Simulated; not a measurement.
The same path of ClFGaH₃ (6 atoms, charge 0, multiplicity 1) was run twice with different band settings. Lost on the way: Ga1–H2, F5–H6. Made: H2–H6.

Theory: RKS B3LYP-D4/def2-SVP.

Relaxed end points:

```xyz
6
Properties=species:S:1:pos:R:3
Ga 0.208 0.194 0.240
H 0.139 1.123 1.486
H 1.322 -0.083 -0.812
Cl -1.831 -0.460 -0.467
F 0.025 -1.802 1.192
H -0.837 -1.860 0.779
```

```xyz
6
Properties=species:S:1:pos:R:3
Ga 0.012 -0.732 -0.375
H -0.258 0.501 1.934
H 1.292 0.072 -0.701
Cl -1.961 -0.256 -1.077
F 0.097 -2.240 0.523
H -0.155 -0.233 2.114
```

Common settings: movable images 5; climbing image yes; optimiser quadratic models (default); start path through a guess of the saddle point; force threshold 0.03 eV/Å; iteration limit 60; end points relaxed.

| run | spring |
| --- | --- |
| 1 | 5.0 eV/Å² |
| 2 | 0.5 eV/Å² |

**Question.** What does each run give, and how far can it be trusted?

**Answer.** Run 1: converged after 12 iterations, highest image 0.730 eV above the first end. A vibrational analysis at the climbing image gives one clearly imaginary mode, 1060i cm⁻¹: a first-order saddle point.
Run 2: converged after 13 iterations, highest image 0.730 eV above the first end. Another band between the same ends (5 images) ends at a top of the same energy, where a vibrational analysis finds 1 clearly imaginary mode.
The orbitals stay closed-shell, which can raise the energy where a bond breaks towards radicals; this wasn't checked here.

Wall times: B3LYP-D4/def2-SVP relaxation (2 runs, 6 atoms), 37 to 82 s each; B3LYP-D4/def2-SVP vibrational analysis, 73 s; B3LYP-D4/def2-SVP path search (2 runs, 6 atoms), 3.1 to 3.4 min each. They ran on one thread of Arm Neoverse V1. The times give a sense of scale, and aren't a controlled comparison. The hosts were shared, and the program was a development build.
